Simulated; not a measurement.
Cl V, 13 electrons, occupied as [He] 2s2 2p4 3s2 3p1 4p2 (not the ground configuration). All-electron calculation, non-relativistic Kohn-Sham, exchange-only r2SCAN, spin-polarised, spherical densities, point nucleus; open shells are filled with parallel spins first; meta-GGA in the generalised Kohn-Sham scheme. Program: a radial shooting solver on a logarithmic mesh with Libxc functionals.

Normalised radial functions P(r) = r R(r), r in bohr:

```
   r/bohr * 2p down (the largest magnitude, 1.55, reaches the edge; | marks zero)
  0.00719 *
 0.009287 *
   0.0119 |*
  0.01537 |*
  0.01986 | *
  0.02565 |  *
  0.03287 |    *
  0.04246 |      *
  0.05485 |          *
  0.07029 |               *
   0.0908 |                      *
   0.1173 |                              *
   0.1515 |                                       *
   0.1942 |                                                *
   0.2508 |                                                     *
    0.324 |                                                      *
   0.4151 |                                                *
   0.5363 |                                     *
   0.6927 |                       *
   0.8948 |           *
    1.147 |    *
    1.481 |*
    1.913 *
    2.452 *
    3.167 *
    4.091 *
    5.285 *
    6.773 *
    8.748 *
```

2p down: eigenvalue -323.76 eV, 0 radial nodes, <r> = 0.384 bohr, 90 % of the charge inside 0.629 bohr.

Timing: the run behind this needed 0.1 s of wall time on one thread (processor not recorded).
